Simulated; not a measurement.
Values are calculated unless marked as measured or tabulated.
Ta VI, 68 electrons, occupied as [Xe] 4f13 6s1 (not the ground configuration). Code: a radial shooting solver on a logarithmic mesh with Libxc functionals. Model: scalar-relativistic Kohn-Sham, MS2 meta-GGA, spin-polarised, spherical densities, finite nucleus; open shells are filled with parallel spins first (spin-orbit coupling, left out, can overturn this in heavy ions); meta-GGA in the generalised Kohn-Sham scheme; Fermi nuclear charge, rms radius 5.3507 fm.

Radial electron density D(r) = 4 pi r^2 rho(r):

r (bohr),D(r) (e/bohr),spin D(r)
0.003451,41.15,0.00471
0.003986,48.53,0.00545
0.00464,57.02,0.00624
0.005359,65.48,0.00693
0.006189,74.00,0.00750
0.007205,82.57,0.00787
0.00832,89.70,0.00789
0.009686,95.50,0.00743
0.01119,98.82,0.00648
0.01292,99.67,0.00502
0.01504,98.01,0.00306
0.01737,94.68,0.00112
0.02006,90.91,-0.000438
0.02335,88.38,-0.000969
0.02697,89.29,0.000217
0.03115,94.68,0.00338
0.03626,105.1,0.00850
0.04188,117.4,0.0138
0.04875,128.9,0.0175
0.0563,134.0,0.0174
0.06502,131.0,0.0133
0.0757,120.5,0.00826
0.08742,108.9,0.0103
0.101,102.6,0.0283
0.1175,105.9,0.0725
0.1357,115.4,0.141
0.158,122.2,0.243
0.1825,116.4,0.376
0.2108,97.96,0.567
0.2454,74.94,0.855
0.2834,62.18,1.19
0.3272,62.71,1.52
0.381,70.34,1.74
0.44,72.91,1.76
0.5081,65.34,1.64
0.5915,49.91,1.43
0.6832,35.44,1.23
0.7953,24.87,0.982
0.9185,18.99,0.684
1.061,14.82,0.358
1.235,10.64,0.123
1.426,6.860,0.131
1.647,3.918,0.334
1.917,2.043,0.572
2.214,1.152,0.653
2.557,0.6776,0.547
2.977,0.3523,0.330
3.438,0.1521,0.149
4.003,0.04555,0.0453
4.623,0.01010,0.0101
5.339,0.001493,0.00149
6.215,0.0001209,0.000121

D(r) has 4 maxima, at r = 0.0126, 0.0577, 0.161, 0.426 bohr, and minima at 0.0243, 0.103, 0.302 bohr, inside which lie 1.91, 11.03, 29.84 electrons.

Timing: the run behind this needed 0.26 s (wall time) on one thread (processor not recorded).
